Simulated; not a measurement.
Results of a calculation; reference values are marked as such.
Exchange energies: the exact (Fock) value of the Kohn-Sham orbitals and density-functional approximations, as 100 (|E| - |E exact|)/|E exact|, negative where the magnitude is too small. Species: Np91+ [He]; Ne3+ [He] 2s2 2p3; Rh4+ [Kr] 4d5; Sb3+ [Kr] 4d10 5s2. Code: a radial shooting solver on a logarithmic mesh with Libxc functionals. Model: non-relativistic Kohn-Sham, exchange-only B88, spin-polarised, spherical densities, point nucleus. Every spin shell is full or empty, so the densities are truly spherical. Functionals are evaluated on that one density, not self-consistently.

| functional | Np91+ | Ne3+ | Rh4+ | Sb3+ |
|---|---|---|---|---|
| exact (hartree) | -57.8935 | -10.4800 | -132.591 | -162.915 |
| LDA | -14.22 | -10.15 | -5.15 | -4.82 |
| PBE | -2.08 | -0.89 | -0.48 | -0.42 |
| PBEsol | -6.32 | -4.38 | -2.41 | -2.25 |
| RPBE | -0.40 | +0.10 | -0.26 | -0.22 |
| PW91 | -1.78 | -0.51 | -0.06 | 0.00 |
| AM05 | -11.01 | -8.39 | -4.76 | -4.49 |
| EV93 | +3.71 | +2.48 | -0.24 | -0.28 |
| TPSS | +0.01 | +0.24 | -0.27 | -0.29 |
| r2SCAN | +0.01 | -0.13 | -0.10 | -0.10 |
| MS2 | +0.01 | +0.22 | -0.57 | -0.58 |
| TASK | +0.01 | -2.59 | -2.29 | -2.22 |
| MVS | +0.01 | -0.33 | +0.04 | +0.07 |

Cost: 4 timed runs behind this took 0.09 to 0.25 s of wall time each, on one thread (processor not recorded).
